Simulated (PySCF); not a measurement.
# NMR problem set

PySCF 2.14.0 with density-fitted response routines calculation with shieldings: GIAO PBE0/pcSseg-1 and coordinates at the GFN2-xTB level; equivalent nuclei averaged, no relativistic terms, in vacuum, one computed conformer.

References, each an isolated molecule treated in the same way: TMS for 1H, 13C. Where no couplings were computed, multiplicities follow the n + 1 count of equivalent neighbours, and m marks all less simple cases (inequivalent or close neighbours, rings, F or P nearby). Shifts are as computed. Against solution values, carbons near 30 ppm lie about +3 ppm off and those near 130 ppm about +5 ppm; carbons on Cl a further +6 ppm. Of 1211 compounds with measured shifts, 218 miss one by over three times the rms of a fit or turn the order of signals round; such compounds aren't used in these exercises. Carbons bonded to Cl come out too deshielded.

**Question.** C$_{4}$H$_{9}$ClOSi. 1H NMR (500 MHz, computed): δ 5.02 (d, 1H), 3.90 (s, 3H), 0.67 (m, 1H), 0.67 (m, 1H), 0.30 (m, 1H), 0.28 (m, 1H), 0.08 (m, 1H). 13C{1H} NMR (computed): δ 52.6 (CH3), 4.9 (CH2), 3.2 (CH2), 2.0 (CH). Give a structure.

**Answer.** SMILES Cl[Si@H](OC)C1CC1. The formula gives 1 degree of unsaturation (1 ring in the answer). 4 carbon signals for 4 carbons: no two carbons are equivalent. Carbon types of the structure: 1 × CH, 2 × CH2, 1 × CH3, leaving 1 H on heteroatoms. δC 52.6: methyl carbon bonded to O; the inductive effect lowers its shielding. δC 4.9, 3.2, 2.0: three-membered-ring carbon; carbons of three-membered rings are unusually shielded. δH 3.90: hydrogen on a methyl carbon bonded to O; its carbon carries O, an electronegative neighbour. δH 0.67, 0.67, 0.30, 0.28, 0.08: hydrogen on a three-membered-ring carbon; cyclopropane-type protons are shielded by the ring.

This is the structure that produced the data.

**Question.** C$_{8}$H$_{12}$Cl$_{2}$. 1H NMR (600 MHz, computed): δ 3.04 (m, 1H), 2.96 (m, 1H), 1.83 (m, 1H), 1.77 (m, 1H), 1.75 (m, 1H), 1.45 (m, 1H), 1.31 (m, 1H), 1.26 (m, 1H), 1.03 (d, 3H), 0.92 (m, 1H). 13C{1H} NMR (computed): δ 145.8, 129.7, 43.9, 38.8, 38.4, 36.1, 31.2, 24.8. Give a structure.

**Answer.** `C[C@@H]1CCCC(=C(Cl)Cl)C1`. The formula gives 2 degrees of unsaturation (1 ring in the answer). 8 carbon signals for 8 carbons: no two carbons are equivalent. Carbon types of the structure: 2 × C, 1 × CH, 4 × CH2, 1 × CH3, which accounts for all hydrogens. δC 145.8, 129.7: fully substituted alkene carbon; the olefinic region. δC 43.9, 36.1: allylic sp3 CH2; aliphatic region, no heteroatom directly attached. δC 24.8: methyl carbon; a saturated carbon with 1 carbon neighbour and no heteroatom attached. δH 1.03: hydrogen on a methyl carbon; far from electronegative atoms and π systems.

The shifts were computed for this structure.

Time and hardware: of two timed runs behind this (PBE0/pcSseg-1 NMR shielding; inputs of 16 to 22 atoms), the shorter needed 39 s of wall time and the longer 60 s, on one thread of Intel Xeon Platinum 8581C (where recorded). Some hosts were shared with other jobs.
